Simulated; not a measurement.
Stepwise reaction of `C#C[SiH](OC)OC` with hydrogen fluoride, as a gas-phase model of exchange steps in deposition or etching. ΔE in kJ/mol.

Calculated with an electronic-structure code (gas phase, PBE0-D4/def2-TZVP geometries, no zero-point term in ΔE). CCSD(T)/CBS is the MP2 limit (def2-TZVPP, def2-QZVPP) plus CCSD(T) − MP2 in def2-TZVPP, frozen cores. This one scheme is used for every species. DFT in def2-TZVPP. B3LYP here is the variant with VWN-RPA as its local correlation; programs differ in this. Each species was taken in one conformer, which may not be the lowest.

```tsv
step	reaction	PBE-D4	B3LYP-D4	ωB97M-V	CCSD(T)/CBS
1	`C#C[SiH](OC)OC` + H–F → `C#C[SiH](F)OC` + CH₃OH	-41.8	-42.1	-43.1	-39.7
2	`C#C[SiH](F)OC` + H–F → `C#C[SiH](F)F` + CH₃OH	-33.2	-33.5	-34.4	-31.8
```

Task: By hand: ΔE of the 2 steps together at CCSD(T)/CBS.

Result: (-39.7) + (-31.8) = -71.5 kJ/mol, or -35.8 kJ/mol a step.

In ΔE each step is higher than the one before. All are downhill at CCSD(T)/CBS. PBE-D4 differs from CCSD(T)/CBS by -2.1 to -1.4 kJ/mol a step. Isolated molecules leave out the surface, adducts and barriers. Largest T1 diagnostic: 0.013.

Wall times of runs on species here: PBE0-D4/def2-TZVP vibrational analysis (4 runs), 1.2 s to 3.2 min each. They ran on 2 to 4 threads of Arm Neoverse V1 (where recorded). Some shared hosts; development build.
